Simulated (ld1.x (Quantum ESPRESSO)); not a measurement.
## iodine: PAW pseudisation with LDA (PZ), fully relativistic reference atom.

iodine, PAW, made with ld1.x (Quantum ESPRESSO) 7.5 (LDA (PZ), fully relativistic). Core [Kr] 4d10, reference 5s1 5p6. Waves: 5s (bound): rcut 1.25, rcutus 1.75 bohr; 5s channel at 2.45 Ry: rcut 1.25, rcutus 1.75 bohr; 5p (bound): rcut 1.30, rcutus 1.60 bohr; 5p channel at 1.85 Ry: rcut 1.30, rcutus 1.60 bohr; 5d channel at 0.2 Ry: rcut 1.15, rcutus 1.45 bohr. Local part: all-electron potential smoothed inside 1.35 bohr (lloc = -1). Core correction: Bessel-smoothed model core, default radius (core density twice the valence density). Augmentation charge: PSQ, radius 1.05 bohr.

Open shells are filled in proportion to 2j + 1 (rel_dist='average').

All-electron outer shells of the reference configuration (LDA (PZ), scalar-relativistic, ld1.x):

| shell | level (eV) | outermost node (bohr) | outermost maximum (bohr) |
| --- | --- | --- | --- |
| 4p | -128.68 | 0.37 | 0.72 |
| 4d | -51.63 | 0.35 | 0.78 |
| 5s | -18.38 | 0.88 | 1.68 |
| 5p | -7.77 | 0.96 | 2.00 |

(1) Does this generation succeed?

Answers

(1) No. ld1.x (Quantum ESPRESSO) 7.5 stopped with "new_paw_hamiltonian: negative rho": the spherical valence density built from the smooth waves and the augmentation charge turned negative at some radius.

Run time: the calculation behind this lasted 0.18 s of wall time on one thread (processor not recorded).
